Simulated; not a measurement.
Minus the highest occupied eigenvalue as an estimate of the ionisation energy, Er60+ to Er67+. The LB94 potential has the -1/r tail that LDA and GGA lack but no energy functional. Calculated with a radial shooting solver on a logarithmic mesh with Libxc functionals: Dirac Kohn-Sham, LB94 model potential, spin-unpolarised, spherical densities, finite nucleus; open shells fill j = l - 1/2 first; Fermi nuclear charge, rms radius 5.2516 fm.

species  configuration   HOMO  -e(HOMO) (eV)  <r> (bohr)  IE, NIST (eV)    kind
Er60+     [He] 2s2 2p4  2p3/2        13502.2      0.0760          13548  theory
Er61+     [He] 2s2 2p3  2p3/2        13812.7      0.0755          13855  theory
Er62+     [He] 2s2 2p2  2p1/2        15141.8      0.0683          15146  theory
Er63+     [He] 2s2 2p1  2p1/2        15485.0      0.0678          15511  theory
Er64+         [He] 2s2  2s1/2        15992.5      0.0819          15971  theory
Er65+         [He] 2s1  2s1/2        16272.8      0.0815        16274.6  theory
Er66+             [He]  1s1/2          65906      0.0203        65848.2  theory
Er67+              1s1  1s1/2          67025      0.0202        67241.5  theory

Reference values: NIST Atomic Spectra Database (exp. = measured, semi-emp. = semi-empirical, theory = theoretical value adopted there). Spin polarisation and multiplet splitting are left out.

Beside tabulated values, note that spin-unpolarised runs miss the spin-polarisation part of the exchange energy of open shells.

Run times: 8 timed runs behind this took 0.02 to 0.04 s of wall time each (median 0.03 s), on one thread (processor not recorded).
